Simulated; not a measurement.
Task: The table gives one normalised radial function P(r) = r R(r) of Ra75+ in [Ne] 3s2 3p1 (r in bohr). Method: scalar-relativistic Kohn-Sham, PBE, spin-polarised, spherical densities, finite nucleus; open shells are filled with parallel spins first (spin-orbit coupling, left out, can overturn this in heavy ions); Fermi nuclear charge, rms radius 5.7211 fm; computed with a radial shooting solver on a logarithmic mesh with Libxc functionals.

| r | P |
|---|---|
| 0.0006317 | 0.0094 |
| 0.000784 | 0.0133 |
| 0.000973 | 0.0189 |
| 0.001208 | 0.0268 |
| 0.001487 | 0.0375 |
| 0.001845 | 0.0530 |
| 0.00229 | 0.0749 |
| 0.00282 | 0.1043 |
| 0.0035 | 0.1465 |
| 0.004343 | 0.2049 |
| 0.00539 | 0.2846 |
| 0.006637 | 0.3872 |
| 0.008237 | 0.5267 |
| 0.01022 | 0.7047 |
| 0.01269 | 0.9226 |
| 0.01562 | 1.1640 |
| 0.01939 | 1.4273 |
| 0.02406 | 1.6620 |
| 0.02986 | 1.7998 |
| 0.03677 | 1.7537 |
| 0.04563 | 1.4225 |
| 0.05664 | 0.7352 |
| 0.06973 | -0.2399 |
| 0.08654 | -1.4082 |
| 0.1074 | -2.4140 |
| 0.1333 | -2.8963 |
| 0.1641 | -2.6910 |
| 0.2037 | -1.9340 |
| 0.2528 | -1.0438 |
| 0.3138 | -0.4023 |
| 0.3863 | -0.1095 |
| 0.4794 | -0.0175 |

Which n and l does it have? It may be an empty orbital.

Result: n = 3, l = 1: the number of nodes gives n - l - 1 = 1, the rise at small r (about r^(l+1), flatter next to the nucleus through relativity) gives l, and the extent must fit the shell. The curve is that of 3p down; the table hardly tells the two spins apart. 3p down (empty): eigenvalue -9666.1 eV, 1 radial node at r = 0.0665 bohr, <r> = 0.146 bohr, 90 % of the charge inside 0.217 bohr.

The calculation behind this took 0.14 s of wall time on one thread (processor not recorded).
